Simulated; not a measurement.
[Ag(CN)4]3- (AgC₄N₄³⁻): single points at one geometry.

```yaml
crystal:
  periodic: [false, false, false]
  atoms:
    - {symbol: Ag, position_ang: [-0.000989, 0.000900, 0.000749]}
    - {symbol: C, position_ang: [0.012185, -0.024306, 2.325591]}
    - {symbol: N, position_ang: [0.007701, -0.021033, 3.506402]}
    - {symbol: C, position_ang: [2.197407, -0.007767, -0.787796]}
    - {symbol: N, position_ang: [3.310798, -0.003077, -1.181167]}
    - {symbol: C, position_ang: [-1.089521, 1.910217, -0.753781]}
    - {symbol: N, position_ang: [-1.650930, 2.881899, -1.121184]}
    - {symbol: C, position_ang: [-1.106590, -1.892323, -0.795103]}
    - {symbol: N, position_ang: [-1.680061, -2.844499, -1.193702]}
basis:
  gaussian: {orbitals: def2-SVPD, initial_orbitals: start.molden}
total_charge: -3
hamiltonian: {xc: pbe0, dispersion: d4}
scf: {omitted_lower_state_checks: [starts]}
output: {orbitals: {seedname: orbitals}}
```

The file start.molden holds the orbitals of an earlier run on this structure, at another level or in another basis.

```sh
$ dft run in.yaml --threads 4 --pin off --events-out ev --progress --plain --max-ram 4787MiB
```

It prints (some lines left out):

```
Functional definition: PBE0
1728 factors; their error is unknown
mean field evaluation 1: about -14080.7304 eV, gradient 1.2e1 eV
mean field evaluation 2: about -14081.0526 eV, gradient 2.5e-1 eV
mean field evaluation 4: about -14081.1319 eV, gradient 5.9e-4 eV
mean field -14081.13189065 eV, -517.4720524475 hartree, gradient 1.5e-5 eV, S^2 0.000000; 0 other end points of the search recorded, 0 dependent functions left out
reference -14081.13193810 eV, -517.4720541912 hartree; 37, 37 occupied and 157, 157 virtual orbitals, 1728 factors
Total energy: -14081.40324499 eV, -517.4820245355 hartree
Checks for a lower state left out: starts
```

Run time 6 s (4 threads of Intel Xeon on a shared host), peak host memory 0.64 GiB.

The first input with `gaussian: {orbitals: STO-3G}`, `hamiltonian: {xc: hf}` (abridged; 1.2 s):

```
Functional definition: HF
mean field -149946.03792326 eV, -5510.4152566049 hartree, gradient 1.1e-5 eV, S^2 0.000000
Total energy: -149946.03792326 eV, -5510.4152566049 hartree
Checks for a lower state left out: starts
```

The first input with `gaussian: {orbitals: def2-TZVPD, initial_orbitals: start.molden}`, `hamiltonian: {xc: {name: r2SCAN0}, dispersion: d4}` (abridged; 15 s):

```
Functional definition: r2SCAN0
mean field -14098.75521500 eV, -518.1196976716 hartree, gradient 1.1e-5 eV, S^2 0.000000
Total energy: -14098.85963242 eV, -518.1235349413 hartree
Checks for a lower state left out: starts
```

First input, but with `gaussian: {orbitals: def2-TZVPD, initial_orbitals: start.molden}`, `hamiltonian: {xc: {name: wB97M-V}}`, `output: {forces: true, orbitals: {seedname: orbitals}}` (abridged; 37 s):

```
Functional definition: wB97M-V
mean field -14102.38149731 eV, -518.2529610886 hartree, gradient 6.6e-6 eV, S^2 0.000000
Total energy: -14102.38156713 eV, -518.2529636544 hartree
Atom 0 force     0.014917    -0.015399    -0.012137 eV/Å
Atom 1 force    -0.013129     0.013750     1.580268 eV/Å
Atom 2 force     0.010889    -0.012371    -1.311876 eV/Å
Atom 3 force     1.476646     0.012885    -0.518001 eV/Å
Atom 4 force    -1.231644    -0.009826     0.431989 eV/Å
Atom 5 force    -0.756688     1.302694    -0.482631 eV/Å
Atom 6 force     0.628442    -1.080727     0.399658 eV/Å
Atom 7 force    -0.771497    -1.261789    -0.526402 eV/Å
Atom 8 force     0.642064     1.050783     0.439132 eV/Å
Dipole moment:    -0.002434     0.002193     0.001842 e Å
Checks for a lower state left out: starts
```

First input, but with `hamiltonian: {xc: pbe, dispersion: d4}` (abridged; 3.6 s):

```
Functional definition: PBE
mean field -14082.04284075 eV, -517.5055292460 hartree, gradient 4.0e-5 eV, S^2 0.000000
Total energy: -14082.35218589 eV, -517.5168974702 hartree
Checks for a lower state left out: starts
```

As the first input, with `gaussian: {orbitals: def2-TZVPD, initial_orbitals: start.molden}`, `hamiltonian: {xc: r2scan, dispersion: d4}` (abridged; 12 s):

```
Functional definition: r2SCAN
mean field -14101.71896267 eV, -518.2286133898 hartree, gradient 2.3e-5 eV, S^2 0.000000
Total energy: -14101.80690204 eV, -518.2318451019 hartree
Checks for a lower state left out: starts
```

As the first input, with `gaussian: {orbitals: def2-TZVPD, initial_orbitals: start.molden}`, `hamiltonian: {xc: pbe, dispersion: d4}` (abridged; 6 s):

```
Functional definition: PBE
mean field -14094.50613074 eV, -517.9635467053 hartree, gradient 1.0e-5 eV, S^2 0.000000
Total energy: -14094.81547864 eV, -517.9749150308 hartree
Checks for a lower state left out: starts
```

Geometry: r2SCAN-D4/def2-SVPD.

In the def2 sets Ag takes a core potential, while STO-3G treats all electrons; there is no spin–orbit coupling. A multiply charged anion in the gas phase is held together partly by the finite basis. At PBE0-D4/def2-SVPD, HF/STO-3G, r2SCAN0-D4/def2-TZVPD, ωB97M-V/def2-TZVPD and others the highest occupied level of the charge -3 singlet lies above zero (up to 11.39 eV). In Hartree–Fock with STO-3G the lack of diffuse functions raises the level. The electron is either unbound and held by the finite basis, or the level is raised by self-interaction error.
